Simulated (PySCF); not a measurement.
Hg, singlet (core potentials on Hg). Base run: PBE0/def2-SVP (PySCF).

Here is a job for PySCF.
```python
from pyscf import gto, scf, dft

mol = gto.Mole()
mol.atom = '''
    Hg    0.00000000    0.00000000    0.00000000
'''
mol.basis = 'def2-svp'
mol.ecp = {'Hg': 'def2-svp'}
mol.verbose = 4
mol.build()

mf = dft.RKS(mol)
mf.xc = 'pbe0'
mf.kernel()
mf.analyze()
```

The base run was repeated with changes; each row names its change, and settings that it needs were set with it.

```
change                                                           ΔE vs base (eV)  <S^2>  SCF cycles
---------------------------------------------------------------  ---------------  -----  ----------
base                                                                        0.00  0.000           7
charge = 0; multiplicity = 5; reference = restricted open-shell            16.10  6.000          11
charge = 1; multiplicity = 2                                               10.16  0.751           7
charge = -1; multiplicity = 2                                               1.67  0.752           8
reference = unrestricted                                                    0.00  0.000           7
charge = 2; multiplicity = 1                                               29.00  0.000           6
charge = 1; multiplicity = 4                                               22.60  3.751          17
charge = 1; multiplicity = 2; reference = restricted open-shell            10.17  0.750           6
charge = 0; multiplicity = 3                                                5.36  2.002           8
charge = 0; multiplicity = 5                                               16.07  6.001          36
```

Open shells are given as the SCF converged; they aren't shown to be the lowest states, and a large step between rows can be another state.

All states are at the same geometry, so the differences are vertical. Another spin state of an ion may lie lower. Anions depend strongly on diffuse functions, and one that lies above the neutral species isn't bound at this level. A row whose <S^2> is well above S(S+1) is a mixture of spin states.
